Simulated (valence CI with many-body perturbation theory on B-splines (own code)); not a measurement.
Values are calculated unless marked as measured or tabulated.
From CI to CI+MBPT in Lv XXXVI

Method: relativistic CI+MBPT: three valence electrons over a frozen Dirac-Fock core [Xe] 4f14 5d10, a basis of 8 s, 8 p, 9 d, 9 f, 6 g, 3 h, 2 i functions for each j, with the one-electron correlation potential Σ1 (screened to all orders), the two-electron term Σ2, the three-electron term Σ3, Breit, model QED; selected single and double excitations, second order for the rest (own B-spline code, finite nucleus).

The last digits are not significant, and no measured levels were compared; by estimate large intervals hold to a few tenths of a per cent, small ones and those within an open d or f shell to about a per cent. The start configuration was taken from a lighter ion of the sequence.

Each rung adds one term. CI alone is the Dirac-Coulomb CI over the frozen core; QED comes last and gives the full result, which names the levels. Energies are above (5f5/2^3) J=9/2 on the same rung, in eV.

Levels are named by their leading jj configuration (3d3/2^4 stands for four electrons in 3d with j = 3/2), which in mixed levels can hold well under half, so a name can repeat and another be missing. Letters in brackets count levels of one name in rising energy.

| Level | CI alone |
| --- | --- |
| (5f5/2^3) J=3/2 | 3.675 |
| (5f5/2^3) J=5/2 | 6.183 |
| (5f5/2^2 5f7/2) J=11/2 [a] | 10.331 |
| (5f5/2^2 5f7/2) J=9/2 [a] | 12.331 |
| (5f5/2^2 5f7/2) J=5/2 [a] | 13.654 |
| (5f5/2^2 5f7/2) J=3/2 [a] | 13.631 |
| (5f5/2^2 5f7/2) J=13/2 | 13.983 |
| (5f5/2^2 5f7/2) J=7/2 [a] | 13.968 |
| (5f5/2^2 5f7/2) J=7/2 [b] | 15.636 |
| (5f5/2^2 5f7/2) J=15/2 | 16.066 |
| (5f5/2^2 5f7/2) J=5/2 [b] | 16.714 |
| (5f5/2^2 5f7/2) J=1/2 | 16.748 |
| (5f5/2^2 5f7/2) J=3/2 [b] | 16.786 |
| (5f5/2^2 5f7/2) J=11/2 [b] | 17.293 |
| (5f5/2^2 5f7/2) J=9/2 [b] | 18.666 |
| (5f5/2 5f7/2^2) J=13/2 [a] | 22.372 |

What do these energies become with core correlation, Breit and QED?

(5f5/2^3) J=3/2 3.600 (-0.0745); (5f5/2^3) J=5/2 6.048 (-0.1347); (5f5/2^2 5f7/2) J=11/2 [a] 10.402 (+0.0705); (5f5/2^2 5f7/2) J=9/2 [a] 12.366 (+0.0348); (5f5/2^2 5f7/2) J=5/2 [a] 13.639 (-0.0145); (5f5/2^2 5f7/2) J=3/2 [a] 13.723 (+0.0928); (5f5/2^2 5f7/2) J=13/2 13.808 (-0.1748); (5f5/2^2 5f7/2) J=7/2 [a] 13.963 (-0.0049); (5f5/2^2 5f7/2) J=7/2 [b] 15.535 (-0.1003); (5f5/2^2 5f7/2) J=15/2 15.633 (-0.4326); (5f5/2^2 5f7/2) J=5/2 [b] 16.550 (-0.1639); (5f5/2^2 5f7/2) J=1/2 16.630 (-0.1184); (5f5/2^2 5f7/2) J=3/2 [b] 16.648 (-0.1379); (5f5/2^2 5f7/2) J=11/2 [b] 16.954 (-0.3392); (5f5/2^2 5f7/2) J=9/2 [b] 18.283 (-0.3827); (5f5/2 5f7/2^2) J=13/2 [a] 22.408 (+0.0363).

How does the ionisation energy move along the ladder, and which term matters most?

CI alone 1070.5, + Σ1 1073.7, + Σ2 1076.5, + Σ3 1076.4, + Breit 1076.1, + QED 1076.3 eV. The largest step is Σ1, 3.2 eV.

Run time: the run behind this took 2.7 min of wall time on one thread of Arm Neoverse V1. The host was shared with other jobs, which can slow a run.
